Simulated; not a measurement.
H2ClSi, charge +1, singlet, at a GFN2-xTB geometry (a state made from the parent by changing its charge); the program with CCSD(T)/cc-pVDZ.

Input for the program:
Input:
```yaml
crystal:
  periodic: [false, false, false]
  atoms:
    - {symbol: Si, position_ang: [-0.94269567, 0.01012546, -0.02707879]}
    - {symbol: Cl, position_ang: [0.98099277, -0.01053681, 0.02817887]}
    - {symbol: H, position_ang: [-1.72598901, 1.23865864, -0.06654742]}
    - {symbol: H, position_ang: [-1.75314884, -1.20128934, -0.03339030]}
basis:
  gaussian:
    orbitals: cc-pVDZ
total_charge: 1
magnetization: {spin_polarized: false}
correlation: {method: ccsd_t}
```

It wrote (shortened):

```
Functional definition: HF
463 factors; integrals over basis functions are off by at most 1.2e-3 eV
mean field evaluation 1: about -20388.5756 eV, gradient 2.1e1 eV
mean field evaluation 2: about -20388.5781 eV, gradient 2.1e1 eV
mean field evaluation 4: about -20390.0534 eV, gradient 1.2e0 eV
mean field evaluation 8: about -20390.0612 eV, gradient 2.8e-4 eV
mean field evaluation 16: about -20390.0612 eV, gradient 1.4e-6 eV
mean field -20390.06124811 eV, -749.3209299881 hartree, gradient 1.4e-6 eV, S^2 0.000000; 0 other end points of the search recorded, 0 dependent functions left out
10 core orbitals not correlated
reference -20390.06124811 eV, -749.3209299881 hartree; 6, 6 occupied and 30, 30 virtual orbitals, 463 factors
second order -5.84031093 eV of doubles, -0.00000000 eV of singles
cycle   1  -6.39878444 eV  change   -5.6e-1 eV  update   6.4e-2
cycle   2  -6.59834042 eV  change   -2.0e-1 eV  update   2.1e-2
cycle   3  -6.63432021 eV  change   -3.6e-2 eV  update   1.1e-2
cycle   4  -6.63085262 eV  change    3.5e-3 eV  update   3.9e-3
cycle   5  -6.63022152 eV  change    6.3e-4 eV  update   1.2e-3
cycle   6  -6.63036556 eV  change   -1.4e-4 eV  update   3.3e-4
cycle   7  -6.63040160 eV  change   -3.6e-5 eV  update   9.4e-5
cycle   8  -6.63041753 eV  change   -1.6e-5 eV  update   2.5e-5
cycle   9  -6.63041297 eV  change    4.6e-6 eV  update   7.0e-6
perturbative correction -0.16102983 eV, -0.0059177371 hartree
Total energy: -20396.85269091 eV, -749.5705109075 hartree
```
